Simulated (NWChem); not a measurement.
Species: InNH$_{4}$F$_{2}$; SMILES of its parts N.[F][InH][F]

```xyz
8

In    -0.3265    -0.2688     0.0000
H     -1.0839    -1.7947     0.0000
F     -0.2055     0.8976     1.5952
F     -0.2055     0.8976    -1.5952
N      1.9804    -0.1551     0.0000
H      2.1497     0.4209    -0.8274
H      2.6214    -0.9462     0.0000
H      2.1497     0.4209     0.8274
```
Atoms are numbered in this order, from 1.

Program: NWChem. Geometry: optimised at PBE0/def2-SVP. def2 effective core potentials on In; no spin-orbit coupling.

**Question.** What does the run give for BP86/def2-SVP? Quantities: highest occupied level (eV); orbital gap (eV); dipole (D).

**Answer.** 
| Quantity | Value |
|---|---|
| highest occupied level (eV) | -6.96 |
| orbital gap (eV) | 5.75 |
| dipole (D) | 5.19 |
